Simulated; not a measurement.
Species: the xenon ion Xe6+. Configuration: [Kr] 4d10 5s2 (the NIST ground configuration).

Method: Dirac Kohn-Sham, relativistic LDA (MacDonald-Vosko exchange, VWN5 correlation), spin-unpolarised, spherical densities, finite nucleus; Fermi nuclear charge, rms radius 4.7859 fm; computed with a radial shooting solver on a logarithmic mesh with Libxc functionals.

Energy parts (hartree):
part                        energy
total                  -7424.83013
kinetic                 7864.70309
electron-nucleus      -17914.21889
Hartree                 2792.39068
exchange-correlation    -167.70501

Orbitals (lengths in bohr, moments of r in powers of bohr; r(max) is where P^2 peaks):
orbital,occ.,eigenvalue (hartree),r(max),<r^4>
1s1/2,2,-1257.499,0.01723,2.470e-06
2s1/2,2,-198.3205,0.09744,0.0004160
2p1/2,2,-186.7593,0.07454,0.0002640
2p3/2,4,-174.9444,0.07942,0.0003187
3s1/2,2,-42.82071,0.2800,0.01770
3p1/2,2,-37.96849,0.2661,0.01673
3p3/2,4,-35.72265,0.2770,0.01934
3d3/2,4,-27.10713,0.2241,0.01548
3d5/2,6,-26.62992,0.2271,0.01620
4s1/2,2,-9.99734,0.6616,0.4924
4p1/2,2,-8.26852,0.6765,0.5990
4p3/2,4,-7.81256,0.7008,0.6915
4d3/2,4,-4.99026,0.7407,1.197
4d5/2,6,-4.91503,0.7491,1.253
5s1/2,2,-3.18386,1.524,12.42

The highest occupied level is 5s1/2 at -86.637 eV. The electron density at the nucleus is 2.684e+05 e/bohr^3. For comparison, the ionisation energy in NIST's Atomic Spectra Database is 91.6 eV (semi-empirical). In exact Kohn-Sham theory the highest level is minus the ionisation energy, but local and semilocal functionals leave it too shallow, through self-interaction and a potential that decays too fast; potentials with the right tail come closer. Summed over all electrons, <r^2> = 21.64 bohr^2, which gives a Langevin (diamagnetic) susceptibility term of -17.1 x 10^-6 cm^3/mol. The density falls to 0.001 e/bohr^3 at r = 2.91 bohr.

Timing: the calculation behind this took 0.14 s (wall time) on one thread (processor not recorded).
